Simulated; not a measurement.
Species: C6H6B, SMILES `[BH-]c1ccccc1` (charge -1, multiplicity 3).

Problem. Give a relaxed geometry from PBE-D3(BJ)/def2-SVPD.

Solution. This is not unique; one that fits is the end point of this relaxation (other conformers can exist; outside a Z-matrix the atoms follow the SMILES, hydrogens last).
Cartesian coordinates (Å) in one orientation:
```xyz
13

B      2.665    -0.250     0.002
C      1.149    -0.163    -0.006
C      0.277    -1.308    -0.146
C     -1.115    -1.206    -0.150
C     -1.758     0.049    -0.014
C     -0.942     1.199     0.126
C      0.449     1.098     0.130
H      3.471     0.666     0.115
H      0.746    -2.300    -0.254
H     -1.723    -2.120    -0.261
H     -2.856     0.128    -0.018
H     -1.414     2.192     0.234
H      1.052     2.015     0.242
```
